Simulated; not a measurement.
`CB(Cl)B[SiH3]` + `C=CCN` → `C=CCN[SiH3]` + `BB(C)Cl`  (cleavage of the Si–B bond)

Gas-phase electronic energies from the program, PBE0-D4/def2-TZVP geometries. CCSD(T)/CBS adds triple-zeta CCSD(T) − MP2 to the extrapolated MP2 energy (def2 sets, frozen cores). DFT in def2-TZVPP. B3LYP here is the variant with VWN-RPA as its local correlation; programs differ in this. One conformer a species, not always the lowest.

`CB(Cl)B[SiH3]`:

Z-matrix (Å, degrees):
```
C
B 1 1.554
H 1 1.099 2 107.4
H 1 1.091 2 113.8 3 -118.5
H 1 1.093 2 112.2 3 116.4
Cl 2 1.783 1 118.9 3 -77.8
B 2 1.645 1 133.2 3 97.7
Si 7 2.013 2 121.9 1 -86.2
H 7 1.199 2 121.2 1 96.0
H 8 1.494 7 105.4 2 105.8
H 8 1.488 7 112.7 2 -136.7
H 8 1.488 7 114.1 2 -12.3
```

`C=CCN`:

```xyz
11

C    -0.939   -0.849   -1.364
C    -0.087   -0.713   -0.360
C    -0.099    0.406    0.627
N     1.194    1.082    0.662
H    -0.894   -1.696   -2.038
H    -1.717   -0.115   -1.548
H     0.684   -1.468   -0.211
H    -0.401   -0.001    1.608
H    -0.863    1.134    0.338
H     1.196    1.796    1.380
H     1.925    0.424    0.906
```

`C=CCN[SiH3]`:

Z-matrix (Å, degrees):
```
C
C 1 1.496
N 1 1.451 2 113.2
H 1 1.097 2 109.4 3 123.7
H 1 1.097 2 109.5 3 -120.3
C 2 1.325 1 124.2 3 -121.1
H 2 1.088 1 115.8 3 57.2
Si 3 1.717 1 123.8 2 -95.9
H 3 1.008 1 112.9 2 58.3
H 6 1.086 2 121.2 1 -1.1
H 6 1.084 2 121.9 1 179.2
H 8 1.495 3 115.4 1 65.3
H 8 1.485 3 107.4 1 -174.3
H 8 1.488 3 108.5 1 -54.2
```

`BB(C)Cl`:

Cartesian coordinates in Å:
```
B -0.161 -1.517 0.586
B 0.218 0.082 0.366
C -0.147 1.072 -0.777
Cl 1.263 0.657 1.685
H -1.112 -1.848 1.236
H 0.529 -2.396 0.154
H -0.253 2.101 -0.426
H 0.696 1.068 -1.482
H -1.034 0.782 -1.343
```

```
             level  ΔE (kcal/mol)  difference from CCSD(T)/CBS
            PBE-D4           -9.4                          3.9
         r2SCAN-D4          -11.9                          1.4
           PBE0-D4          -10.8                          2.5
          B3LYP-D4          -13.5                         -0.2
           ωB97X-V          -13.4                         -0.1
           ωB97M-V          -14.0                         -0.7
            B2PLYP          -14.1                         -0.8
               PBE           -9.1                          4.2
            r2SCAN          -11.8                          1.5
              PBE0          -10.7                          2.6
             B3LYP          -13.2                          0.1
     HF/def2-TZVPP          -17.2                         -3.9
    MP2/def2-TZVPP          -15.2                         -1.9
SCS-MP2/def2-TZVPP          -15.6                         -2.3
   CCSD/def2-TZVPP          -13.6                         -0.3
CCSD(T)/def2-TZVPP          -13.1                          0.2
     HF/def2-QZVPP          -17.5                         -4.2
    MP2/def2-QZVPP          -15.4                         -2.1
SCS-MP2/def2-QZVPP          -15.8                         -2.5
      HF/CBS(def2)          -17.5                         -4.2
     MP2/CBS(def2)          -15.4                         -2.1
    CCSD/CBS(def2)          -13.8                         -0.5
       CCSD(T)/CBS          -13.3                            0
```

Largest T1 diagnostic among the species: 0.013.

From PBE to PBE0 (25 % exact exchange), in def2-TZVPP and without D4, ΔE moves by −1.5 kcal/mol. In def2-TZVPP, CCSD(T) changes the Hartree–Fock value by +4.1 kcal/mol (the triples alone add +0.5 kcal/mol) and MP2 changes it by +2.0 kcal/mol.

CCSD(T)/CBS has its own doubt, a few kJ/mol and more with outer-core shells, so smaller differences from it don't rank the levels.

Wall-clock times of runs on species here (9 to 14 atoms): PBE-D4/def2-TZVPP single point (4 runs), 2 to 3.4 s each; r2SCAN-D4/def2-TZVPP single point (4 runs), 3.1 to 6.5 s each; wB97X-V/def2-TZVPP single point (4 runs), 5.5 to 11 s each; wB97M-V/def2-TZVPP single point (4 runs), 7 to 16 s each; PBE0-D4/def2-TZVP relaxation (4 runs), 14 to 67 s each; PBE0-D4/def2-TZVP vibrational analysis (3 runs), 86 s to 4.2 min each. They ran on 2 to 4 threads of Arm Neoverse V1 or Intel Xeon Platinum 8488C (where recorded). Some hosts were shared with other jobs. The program was a development build.
